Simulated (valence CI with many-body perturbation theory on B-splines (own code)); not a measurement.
## Ac LXXVII: electric-dipole lines

Method: valence CI with perturbative core correlation (CI+MBPT): three valence electrons over a frozen Dirac-Fock core [Ne], radial functions for each j: 11 s, 11 p, 9 d, 7 f, 5 g, 2 h, 1 i, with the one-electron correlation potential Σ1 (screened to all orders), the two-electron term Σ2, the three-electron term Σ3, Breit, model QED; selected single and double excitations, second order for the rest (own B-spline code, finite nucleus).

No measured spectrum was set against this ion. As an estimate, large intervals hold to a few tenths of a per cent, small ones and those within an open d or f shell to about a per cent.

Lines 101 to 150 of 258 in falling wavelength, among levels below 210.05 Ry, chosen from the strongest by gf and those to the six lowest levels. Wavelengths and rates use the calculated energies. Electric multipoles are in the length gauge, E1 and E2 with the static RPA response of the core. Weak lines are less certain than strong ones. Lines between different terms over intervals too small for the method are left out, as are lines whose strength nearly cancels. The highest levels of a list are the least certain.

Levels are named by their leading jj configuration (3d3/2^4 stands for four electrons in 3d with j = 3/2), which in mixed levels can hold well under half, so a name can repeat and another be missing. Letters in brackets count levels of one name in rising energy.

```tsv
λ vac (Å)	Upper	Lower	A (s⁻¹)	S (a.u.) with core polarisation	S without
11.25	(3p1/2 3p3/2 3d5/2) J=7/2 [a]	(3s 3p1/2 3d5/2) J=7/2	7.15e+11	4.02e-03	4.07e-03
11.23	(3s 3p3/2 3d5/2) J=3/2 [a]	(3s^2 3d5/2) J=5/2	1.27e+12	3.56e-03	3.61e-03
11.23	(3p1/2 3p3/2^2) J=5/2	(3s 3p1/2 3p3/2) J=3/2 [b]	3.23e+12	1.35e-02	1.37e-02
11.19	(3p1/2 3p3/2 3d5/2) J=5/2 [a]	(3s 3p1/2 3d5/2) J=5/2 [b]	3.50e+12	1.45e-02	1.47e-02
11.18	(3p1/2 3p3/2 3d3/2) J=3/2 [b]	(3s 3p1/2 3d3/2) J=3/2 [b]	8.17e+11	2.25e-03	2.28e-03
11.18	(3p1/2 3p3/2 3d5/2) J=9/2	(3s 3p1/2 3d5/2) J=7/2	3.93e+12	2.70e-02	2.74e-02
11.17	(3p1/2 3p3/2 3d3/2) J=5/2 [a]	(3s 3p1/2 3d3/2) J=5/2	1.84e+12	7.58e-03	7.67e-03
11.16	(3p1/2 3p3/2 3d3/2) J=5/2 [b]	(3s 3p1/2 3d3/2) J=3/2 [b]	6.40e+12	2.63e-02	2.66e-02
11.12	(3p1/2 3p3/2^2) J=3/2	(3s 3p1/2 3p3/2) J=3/2 [b]	1.47e+12	3.99e-03	4.04e-03
11.12	(3s 3p1/2 3d3/2) J=3/2 [a]	(3s 3p1/2^2) J=1/2	2.46e+11	6.67e-04	6.75e-04
11.08	(3s 3p3/2 3d3/2) J=3/2 [b]	(3s^2 3d3/2) J=3/2	5.29e+12	1.42e-02	1.43e-02
11.07	(3p1/2 3p3/2 3d5/2) J=5/2 [a]	(3s 3p1/2 3d5/2) J=7/2	1.12e+12	4.50e-03	4.55e-03
11.07	(3p1/2 3p3/2 3d5/2) J=7/2 [b]	(3s 3p1/2 3d5/2) J=5/2 [b]	6.16e+11	3.29e-03	3.33e-03
11.06	(3p1/2 3p3/2 3d5/2) J=5/2 [b]	(3s 3p1/2 3d5/2) J=3/2	2.09e+12	8.39e-03	8.49e-03
11.06	(3p1/2 3p3/2 3d3/2) J=3/2 [a]	(3s 3p1/2 3d3/2) J=5/2	2.52e+12	6.73e-03	6.81e-03
11.05	(3p1/2 3p3/2 3d5/2) J=7/2 [a]	(3s 3p1/2 3d5/2) J=5/2 [a]	7.22e+12	3.85e-02	3.90e-02
11.03	(3s 3p3/2 3d5/2) J=7/2 [b]	(3s^2 3d5/2) J=5/2	1.30e+13	6.91e-02	7.00e-02
11.03	(3p1/2 3d3/2^2) J=5/2	(3p1/2^2 3d3/2) J=3/2	2.54e+12	1.01e-02	1.02e-02
11.02	(3p1/2 3p3/2 3d5/2) J=5/2 [b]	(3s 3p1/2 3d5/2) J=5/2 [b]	6.17e+11	2.44e-03	2.47e-03
11.00	(3p1/2 3p3/2^2) J=5/2	(3s 3p1/2 3p3/2) J=5/2	1.05e+12	4.15e-03	4.20e-03
10.99	(3s 3p1/2 3p3/2) J=3/2 [b]	(3s^2 3p1/2) J=1/2	2.93e+12	7.66e-03	7.75e-03
10.97	(3p1/2 3p3/2 3d3/2) J=1/2 [b]	(3s 3p1/2 3d3/2) J=1/2	3.05e+12	3.98e-03	4.03e-03
10.96	(3p1/2 3p3/2 3d3/2) J=7/2	(3s 3p1/2 3d3/2) J=5/2	9.60e+12	4.99e-02	5.05e-02
10.95	(3p1/2 3p3/2 3d3/2) J=1/2 [a]	(3p1/2^2 3p3/2) J=3/2	2.72e+12	3.52e-03	3.56e-03
10.94	(3p1/2 3p3/2 3d5/2) J=1/2	(3s 3p1/2 3d5/2) J=3/2	2.57e+12	3.32e-03	3.36e-03
10.94	(3s 3p3/2 3d3/2) J=5/2 [b]	(3s^2 3d3/2) J=3/2	2.40e+13	9.30e-02	9.41e-02
10.94	(3p1/2 3p3/2 3d5/2) J=7/2 [b]	(3s 3p1/2 3d5/2) J=7/2	5.59e+11	2.89e-03	2.93e-03
10.93	(3s 3p3/2 3d3/2) J=1/2 [a]	(3s 3p1/2 3p3/2) J=3/2 [b]	4.14e+12	5.34e-03	5.41e-03
10.93	(3p1/2^2 3p3/2) J=3/2	(3s 3p1/2^2) J=1/2	1.89e+12	4.87e-03	4.93e-03
10.91	(3p1/2 3p3/2 3d5/2) J=3/2 [a]	(3s 3p1/2 3d5/2) J=5/2 [a]	2.17e+12	5.57e-03	5.64e-03
10.90	(3p1/2 3p3/2 3d3/2) J=5/2 [a]	(3s 3p1/2 3d3/2) J=3/2 [a]	3.48e+12	1.34e-02	1.35e-02
10.90	(3s 3p3/2 3d3/2) J=3/2 [a]	(3s 3p1/2 3p3/2) J=3/2 [b]	4.95e+11	1.27e-03	1.28e-03
10.90	(3p1/2 3p3/2^2) J=3/2	(3s 3p1/2 3p3/2) J=5/2	2.03e+12	5.20e-03	5.27e-03
10.90	(3p1/2 3p3/2 3d5/2) J=5/2 [b]	(3s 3p1/2 3d5/2) J=7/2	1.21e+12	4.63e-03	4.69e-03
10.86	(3s 3p3/2 3d3/2) J=1/2 [b]	(3s 3p1/2 3p3/2) J=3/2 [b]	7.39e+12	9.36e-03	9.47e-03
10.85	(3s 3p3/2 3d3/2) J=1/2 [c]	(3s^2 3d3/2) J=3/2	1.83e+13	2.31e-02	2.34e-02
10.84	(3s 3d3/2 3d5/2) J=5/2 [a]	(3s 3p1/2 3d5/2) J=3/2	6.36e+11	2.40e-03	2.44e-03
10.84	(3p1/2 3p3/2 3d5/2) J=3/2 [b]	(3s 3p1/2 3d5/2) J=5/2 [b]	5.66e+12	1.42e-02	1.44e-02
10.84	(3s 3p3/2^2) J=1/2	(3s^2 3p3/2) J=3/2	1.10e+13	1.39e-02	1.40e-02
10.84	(3s 3p1/2 3p3/2) J=1/2	(3s^2 3p1/2) J=1/2	1.52e+13	1.90e-02	1.93e-02
10.81	(3s 3p3/2 3d3/2) J=5/2 [a]	(3s 3p1/2 3p3/2) J=3/2 [b]	2.78e+12	1.04e-02	1.05e-02
10.80	(3p1/2 3p3/2 3d3/2) J=3/2 [a]	(3s 3p1/2 3d3/2) J=3/2 [a]	6.08e+12	1.51e-02	1.53e-02
10.79	(3s 3p3/2 3d5/2) J=3/2 [b]	(3s^2 3d5/2) J=5/2	1.40e+13	3.48e-02	3.52e-02
10.77	(3s 3p3/2 3d5/2) J=5/2 [b]	(3s^2 3d5/2) J=5/2	1.28e+13	4.74e-02	4.80e-02
10.77	(3p1/2 3p3/2^2) J=5/2	(3s 3p1/2 3p3/2) J=3/2 [a]	9.96e+11	3.69e-03	3.73e-03
10.76	(3s 3d3/2 3d5/2) J=7/2 [a]	(3s 3p1/2 3d5/2) J=5/2 [b]	8.35e+11	4.11e-03	4.16e-03
10.76	(3p1/2 3p3/2 3d3/2) J=1/2 [a]	(3s 3p1/2 3d3/2) J=3/2 [a]	8.57e+12	1.05e-02	1.07e-02
10.76	(3s 3p3/2^2) J=3/2	(3s^2 3p3/2) J=3/2	2.24e+13	5.51e-02	5.58e-02
10.76	(3p1/2 3p3/2 3d5/2) J=7/2 [b]	(3s 3p1/2 3d5/2) J=5/2 [a]	2.23e+12	1.10e-02	1.11e-02
10.75	(3s 3d3/2^2) J=3/2	(3s 3p1/2 3d3/2) J=1/2	1.17e+13	2.88e-02	2.92e-02
```

Time and hardware: the calculation behind this needed 65 s of wall time on one thread of Intel Xeon 6975P-C (Granite Rapids). The host was shared with other jobs, which can slow a run.
